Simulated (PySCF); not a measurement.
ZnCl2(THF)2: computed shieldings and shifts

ZnCl2(THF)2, C8H16Cl2O2Zn, point group C1.

Geometry (Å), atoms numbered from 1 in this order:
```xyz
29

Zn    0.4143   -0.0984    0.2928
Cl   -0.0979   -0.7457    2.3391
Cl    2.3376    0.2157   -0.7388
O    -0.5947    1.7191    0.0580
C     0.2277    2.8296   -0.3250
C     0.7568    3.3892    0.9938
C    -0.2755    2.9153    2.0404
C    -1.3152    2.1657    1.2137
H    -0.4097    3.5549   -0.8589
H     1.0044    2.4456   -0.9984
H     1.7513    2.9705    1.2045
H     0.8544    4.4832    0.9547
H     0.1846    2.2176    2.7547
H    -0.7241    3.7415    2.6091
H    -1.7261    1.2797    1.7136
H    -2.1335    2.8221    0.8713
O    -0.6219   -1.4371   -0.9401
C    -1.0811   -2.6264   -0.2854
C     0.1337   -3.5431   -0.3090
C     0.8769   -3.1290   -1.5966
C     0.1127   -1.8949   -2.0839
H    -1.9271   -3.0325   -0.8668
H    -1.4152   -2.3439    0.7209
H     0.7479   -3.3386    0.5808
H    -0.1448   -4.6057   -0.2888
H     1.9212   -2.8632   -1.3814
H     0.8765   -3.9220   -2.3576
H     0.7610   -1.0717   -2.4090
H    -0.6137   -2.1399   -2.8768
```

GIAO calculations in PySCF on the PBE0-D3(BJ)/def2-SVP structure: isolated species, non-relativistic, equivalent atoms averaged; basis pcSseg-1 (pcSseg-2 on Zn).

Problem. Give the isotropic shieldings (ppm) with B3LYP, PBE, PBE0.

Solution. 
```tsv
atoms	environment	B3LYP	PBE	PBE0
Zn1	Zn bonded to 2 Cl, 2 O	1571	1504	1588
Cl2/Cl3	chlorine bonded to Zn	1071	1053	1081
O4/O17	oxygen bonded to 2 C, Zn	254.3	241.2	261.3
C5/C8/C18/C21	carbon bonded to C, O, 2 H	106.0	105.5	112.4
C6/C7/C19/C20	carbon bonded to 2 C, 2 H	153.3	153.5	159.3
H9/H10/H15/H16/H22/H23/H28/H29	hydrogen on a carbon bonded to C, O	27.20	26.92	27.11
H11/H12/H13/H14/H24/H25/H26/H27	hydrogen on a carbon bonded to 2 C	29.52	29.30	29.40
HOMO–LUMO gap (eV)	–	7.53	5.71	8.10
```

Problem. And the chemical shifts, against references computed in the same way?

Solution. 
| atoms | nucleus, reference | B3LYP | PBE | PBE0 |
| --- | --- | --- | --- | --- |
| Cl2/Cl3 | 35Cl, HCl | -141 | -119 | -137 |
| O4/O17 | 17O, H2O | 79.8 | 93.4 | 73.2 |
| C5/C8/C18/C21 | 13C, TMS | 73.2 | 74.5 | 72.0 |
| C6/C7/C19/C20 | 13C, TMS | 25.9 | 26.6 | 25.1 |
| H9/H10/H15/H16/H22/H23/H28/H29 | 1H, TMS | 4.18 | 4.28 | 4.15 |
| H11/H12/H13/H14/H24/H25/H26/H27 | 1H, TMS | 1.86 | 1.90 | 1.86 |

Problem. Which part of the shielding of Zn1 depends on the functional?

Solution. Diamagnetic: B3LYP 2534, PBE 2535, PBE0 2534 ppm; paramagnetic: B3LYP -964, PBE -1031, PBE0 -945 ppm. The diamagnetic part, set mainly by inner electrons, hardly moves; the paramagnetic part goes with low-lying magnetically allowed excitations and carries the spread.

The averaged H atoms aren't alike in the static structure (σ from 26 to 28 ppm); the average presumes fast exchange among these sites. Experimental scales use liquid or dissolved standards, which lie at an offset from isolated H2O (liquid H2O: subtract about 36 ppm).

Wall time of the runs with 29 atoms in the input: B3LYP/pcSseg-1 Zn:pcSseg-2 NMR shielding, 70 s; PBE/pcSseg-1 Zn:pcSseg-2 NMR shielding, 73 s; PBE0/pcSseg-1 Zn:pcSseg-2 NMR shielding, 91 s. They ran on 2 threads of Intel Xeon 6975P-C. Each time covers all that its run computed. The hosts were shared with other jobs.
